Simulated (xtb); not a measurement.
xtb input (GFN2-xTB):

```bash
xtb mol.xyz --gfn 2 --sp --chrg 0 --uhf 2
```
mol.xyz:
```
5

Si    -0.66022217    -0.36529988    -0.01831391
F     -1.33033620     1.07960417    -0.10893525
Cl     1.37319119    -0.14594638     0.07402386
H     -1.00303459    -1.10929614    -1.23886054
H     -1.12507936    -1.01185463     1.21726677
```

Output:

```
           -------------------------------------------------
          |                Calculation Setup                |
           -------------------------------------------------

           -------------------------------------------------
          |                 G F N 2 - x T B                 |
           -------------------------------------------------

        Reference                      10.1021/acs.jctc.8b01176
      * Hamiltonian:
        H0-scaling (s, p, d)           1.850000    2.230000    2.230000
        zeta-weighting                 0.500000
      * Dispersion:
        s8                             2.700000
        a1                             0.520000
        a2                             5.000000
        s9                             5.000000
      * Repulsion:
        kExp                           1.500000    1.000000
        rExp                           1.000000
      * Coulomb:
        alpha                          2.000000
        third order                    shell-resolved
        anisotropic                    true
        a3                             3.000000
        a5                             4.000000
        cn-shift                       1.200000
        cn-exp                         4.000000
        max-rad                        5.000000

          ...................................................
          :                      SETUP                      :
          :.................................................:
          :  # basis functions                  26          :
          :  # atomic orbitals                  24          :
          :  # shells                           10          :
          :  # electrons                        20          :
          :  max. iterations                   250          :
          :  Hamiltonian                  GFN2-xTB          :
          :  restarted?                      false          :
          :  GBSA solvation                  false          :
          :  PC potential                    false          :
          :  electronic temp.          300.0000000     K    :
          :  accuracy                    1.0000000          :
          :  -> integral cutoff          0.2500000E+02      :
          :  -> integral neglect         0.1000000E-07      :
          :  -> SCF convergence          0.1000000E-05 Eh   :
          :  -> wf. convergence          0.1000000E-03 e    :
          :  Broyden damping             0.4000000          :
          :  net charge                          0          :
          :  unpaired electrons                  2          :
          ...................................................

 iter      E             dE          RMSdq      gap      omega  full diag
   1    -11.9273625 -0.119274E+02  0.937E+00    0.24       0.0  T
   2    -11.9336374 -0.627489E-02  0.588E+00    0.35       1.0  T
   3    -11.9315707  0.206663E-02  0.217E+00    0.51       1.0  T
   4    -11.9308220  0.748720E-03  0.146E+00    0.55       1.0  T
   5    -11.9352995 -0.447748E-02  0.956E-01    0.57       1.0  T
   6    -11.9353642 -0.646582E-04  0.878E-01    0.59       1.0  T
   7    -11.9349798  0.384358E-03  0.599E-01    0.59       1.0  T
   8    -11.9355878 -0.608031E-03  0.306E-01    0.60       1.0  T
   9    -11.9354623  0.125554E-03  0.298E-01    0.60       1.0  T
  10    -11.9356093 -0.147012E-03  0.810E-02    0.60       1.0  T
  11    -11.9356110 -0.165710E-05  0.682E-02    0.59       1.0  T
  12    -11.9356072  0.377413E-05  0.658E-02    0.60       1.0  T
  13    -11.9356180 -0.107829E-04  0.208E-02    0.60       2.2  T
  14    -11.9356182 -0.218660E-06  0.167E-02    0.59       2.7  T
  15    -11.9356177  0.520224E-06  0.183E-02    0.59       2.4  T
  16    -11.9356185 -0.844572E-06  0.414E-03    0.59      10.8  T
  17    -11.9356185 -0.111239E-07  0.139E-03    0.59      32.2  T
  18    -11.9356185 -0.864111E-09  0.170E-04    0.59     263.7  T
  19    -11.9356185 -0.222737E-10  0.523E-05    0.59     854.5  T

   *** convergence criteria satisfied after 19 iterations ***

         #    Occupation            Energy/Eh            Energy/eV
      -------------------------------------------------------------
         1        2.0000           -1.0635670             -28.9411
       ...           ...                  ...                  ...
         5        2.0000           -0.4955949             -13.4858
         6        2.0000           -0.4954038             -13.4806
         7        2.0000           -0.4547604             -12.3747
         8        2.0000           -0.4528455             -12.3226
         9        1.9983           -0.4416008             -12.0166
        10        1.0017           -0.4294683             -11.6864
        11        1.0000           -0.1738835              -4.7316 (HOMO)
        12        0.0000           -0.1520554              -4.1376 (LUMO)
        13                         -0.1293145              -3.5188
        14                         -0.0188011              -0.5116
        15                         -0.0151613              -0.4126
        16                          0.0022512               0.0613
       ...                                ...                  ...
        24                          0.9110547              24.7911
      -------------------------------------------------------------
                  HL-Gap            0.0218281 Eh            0.5940 eV
             Fermi-level           -0.2992520 Eh           -8.1431 eV

 transition dipole moment (au) for excitation:          10          11
     X       Y       Z
  -0.0267   0.0213   0.5372  total (au/Debye):    0.538   1.368
 dE (eV)             :    6.955
 oscillator strength :  0.69815E-01

 SCC (total)                   0 d,  0 h,  0 min,  0.013 sec
 SCC setup                      ...        0 min,  0.000 sec (  1.444%)
 Dispersion                     ...        0 min,  0.000 sec (  0.456%)
 classical contributions        ...        0 min,  0.000 sec (  0.227%)
 integral evaluation            ...        0 min,  0.001 sec ( 10.978%)
 iterations                     ...        0 min,  0.007 sec ( 53.897%)
 molecular gradient             ...        0 min,  0.002 sec ( 15.549%)
 printout                       ...        0 min,  0.002 sec ( 17.205%)

         :::::::::::::::::::::::::::::::::::::::::::::::::::::
         ::                     SUMMARY                     ::
         :::::::::::::::::::::::::::::::::::::::::::::::::::::
         :: total energy             -11.899692513639 Eh    ::
         :: gradient norm              0.060380228426 Eh/a0 ::
         :: HOMO-LUMO gap              0.593973165020 eV    ::
         ::.................................................::
         :: SCC energy               -11.935618263652 Eh    ::
         :: -> isotropic ES            0.022565491067 Eh    ::
         :: -> anisotropic ES         -0.006659523735 Eh    ::
         :: -> anisotropic XC         -0.004169303013 Eh    ::
         :: -> dispersion             -0.002042140282 Eh    ::
         :: repulsion energy           0.035925750013 Eh    ::
         :: add. restraining           0.000000000000 Eh    ::
         :: total charge               0.000000000000 e     ::
         :::::::::::::::::::::::::::::::::::::::::::::::::::::

           -------------------------------------------------
          |                Property Printout                |
           -------------------------------------------------

    * Orbital Energies and Occupations

         #    Occupation            Energy/Eh            Energy/eV
      -------------------------------------------------------------
         1        2.0000           -1.0635670             -28.9411
         2        2.0000           -0.8204266             -22.3249
         3        2.0000           -0.6408006             -17.4371
         4        2.0000           -0.4962984             -13.5050
         5        2.0000           -0.4955949             -13.4858
         6        2.0000           -0.4954038             -13.4806
         7        2.0000           -0.4547604             -12.3747
         8        2.0000           -0.4528455             -12.3226
         9        1.9983           -0.4416008             -12.0166
        10        1.0017           -0.4294683             -11.6864
        11        1.0000           -0.1738835              -4.7316 (HOMO)
        12        0.0000           -0.1520554              -4.1376 (LUMO)
        13                         -0.1293145              -3.5188
        14                         -0.0188011              -0.5116
        15                         -0.0151613              -0.4126
        16                          0.0022512               0.0613
        17                          0.0102085               0.2778
        18                          0.0104140               0.2834
        19                          0.0223618               0.6085
        20                          0.0454033               1.2355
        21                          0.3335106               9.0753
        22                          0.6586074              17.9216
       ...                                ...                  ...
        24                          0.9110547              24.7911
      -------------------------------------------------------------
                  HL-Gap            0.0218281 Eh            0.5940 eV
             Fermi-level           -0.2992520 Eh           -8.1431 eV

     #   Z          covCN         q      C6AA      α(0)
     1  14 Si       3.341     0.293   119.755    21.905
     2   9 F        0.705    -0.279    12.095     4.107
     3  17 Cl       0.803    -0.194   105.150    15.687
     4   1 H        0.916     0.090     1.878     2.143
     5   1 H        0.916     0.090     1.878     2.143

 Mol. C6AA /au·bohr⁶  :        730.291256
 Mol. C8AA /au·bohr⁸  :      32534.467716
 Mol. α(0) /au        :         45.984611

Wiberg/Mayer (AO) data.
largest (>0.10) Wiberg bond orders for each atom

 ---------------------------------------------------------------------------
     #   Z sym  total        # sym  WBO       # sym  WBO       # sym  WBO
 ---------------------------------------------------------------------------
     1  14 Si   3.355 --     2 F    1.062     3 Cl   0.919     5 H    0.687
                             4 H    0.687
     2   9 F    1.191 --     1 Si   1.062
     3  17 Cl   1.288 --     1 Si   0.919     4 H    0.159     5 H    0.159
     4   1 H    0.935 --     1 Si   0.687     3 Cl   0.159
     5   1 H    0.935 --     1 Si   0.687     3 Cl   0.159
 ---------------------------------------------------------------------------

Topologies differ in total number of bonds
Writing topology from bond orders to xtbtopo.mol

molecular dipole:
                 x           y           z       tot (Debye)
 q only:       -0.531      -1.079       0.016
   full:        0.304      -0.710       0.043       1.966
molecular quadrupole (traceless):
                xx          xy          yy          xz          yz          zz
 q only:       -2.207       3.821       0.153      -0.365       0.266       2.054
  q+dip:       -3.456       3.952      -0.313      -0.518       0.360       3.769
   full:       -2.363       2.758      -0.387      -0.365       0.263       2.750

           -------------------------------------------------
          | TOTAL ENERGY              -11.899692513639 Eh   |
          | GRADIENT NORM               0.060380228426 Eh/α |
          | HOMO-LUMO GAP               0.593973165020 eV   |
           -------------------------------------------------

------------------------------------------------------------------------
------------------------------------------------------------------------
 total:
Note: The following floating-point exceptions are signalling: IEEE_UNDERFLOW_FLAG IEEE_DENORMAL
normal termination of xtb
 SCF:
```
